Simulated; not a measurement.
Problem. These are the eigenvalues of the occupied orbitals of an atom or ion with whole-number occupations (eV). All-electron calculation, scalar-relativistic Kohn-Sham, exchange-only LDA, spin-polarised, spherical densities, point nucleus. Program: a radial shooting solver on a logarithmic mesh with Libxc functionals.

| orbital | eigenvalue |
|---|---|
| 1s down | -134393.8 |
| 1s up | -134393.8 |
| 2s up | -27359.25 |
| 2s down | -27358.80 |
| 2p up | -22647.77 |
| 2p down | -22647.34 |
| 3s up | -8566.325 |
| 3s down | -8558.751 |
| 3p up | -7271.222 |
| 3p down | -7263.112 |
| 3d up | -6256.266 |
| 3d down | -6249.811 |
| 4s up | -3612.691 |
| 4s down | -3602.273 |
| 4p up | -3161.408 |
| 4p down | -3151.827 |
| 4d up | -2764.150 |
| 4d down | -2754.625 |
| 4f up | -2393.669 |

Which element is it, and in what charge state? The configuration may be excited. Open shells, if any, are filled with parallel spins first.

Solution. Z = 97, berkelium, charge +47: Bk47+ in [Kr] 4d10 4f4. The list shows which subshells hold electrons but not how many an open one holds; the 1s level, -4938.9 hartree, gives Z - s = 99.4 by -(Z - s)^2/2, which with screening and relativity narrows Z to a few neighbours, and the depths of the outer levels then fix element, charge and occupations together.

Run time: the run behind this took 0.21 s of wall time on one thread (processor not recorded).
